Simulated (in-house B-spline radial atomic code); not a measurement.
The outermost shell (largest non-relativistic mean radius) with and without relativity; Dirac values are averaged over j. Computed with an all-electron radial atomic-structure program (B-spline basis): non-relativistic Hartree-Fock and Dirac-Hartree-Fock, averages of the configuration (point nuclei without relativity, finite nuclei with it).

For ions that NIST doesn't list, the configuration is carried over from the isoelectronic series.

```json
{"ion": "Ti+", "configuration": "[Ar] 3d2 4s1", "outermost shell": "4s", "radius non-relativistic (bohr)": "3.3466", "radius Dirac (bohr)": "3.3257", "radius change (%)": "-0.624", "level non-relativistic (eV)": "-12.699", "level Dirac (eV)": "-12.785", "spin-orbit splitting (eV)": "-"}
{"ion": "Rb+", "configuration": "[Ar] 3d10 4s2 4p6", "outermost shell": "?", "radius non-relativistic (bohr)": "?", "radius Dirac (bohr)": "?", "radius change (%)": "?", "level non-relativistic (eV)": "?", "level Dirac (eV)": "?", "spin-orbit splitting (eV)": "?"}
{"ion": "Pr+", "configuration": "[Xe] 4f3 6s1", "outermost shell": "6s", "radius non-relativistic (bohr)": "4.5007", "radius Dirac (bohr)": "4.3134", "radius change (%)": "-4.1616", "level non-relativistic (eV)": "-9.466", "level Dirac (eV)": "-9.8834", "spin-orbit splitting (eV)": "-"}
{"ion": "Nd+", "configuration": "[Xe] 4f4 6s1", "outermost shell": "?", "radius non-relativistic (bohr)": "?", "radius Dirac (bohr)": "?", "radius change (%)": "?", "level non-relativistic (eV)": "?", "level Dirac (eV)": "?", "spin-orbit splitting (eV)": "?"}
{"ion": "Mc+", "configuration": "[Rn] 5f14 6d10 7s2 7p2", "outermost shell": "7p", "radius non-relativistic (bohr)": "3.1891", "radius Dirac (bohr)": "2.9603", "radius change (%)": "-7.1752", "level non-relativistic (eV)": "-13.797", "level Dirac (eV)": "-14.864", "spin-orbit splitting (eV)": "6.7978"}
```

Question: Fill in the row of Rb+.

Answer: outermost shell: 4p; radius non-relativistic (bohr): 1.7272; radius Dirac (bohr): 1.719; radius change (%): -0.47507; level non-relativistic (eV): -27.445; level Dirac (eV): -27.475; spin-orbit splitting (eV): 0.98312.

Question: Fill in the row of Nd+.

Answer: outermost shell: 6s; radius non-relativistic (bohr): 4.4474; radius Dirac (bohr): 4.2524; radius change (%): -4.3836; level non-relativistic (eV): -9.578; level Dirac (eV): -10.023.

Time and hardware: 10 timed runs behind this took 0.07 to 3.2 s of wall time each (median 0.93 s), on one thread (processor not recorded).
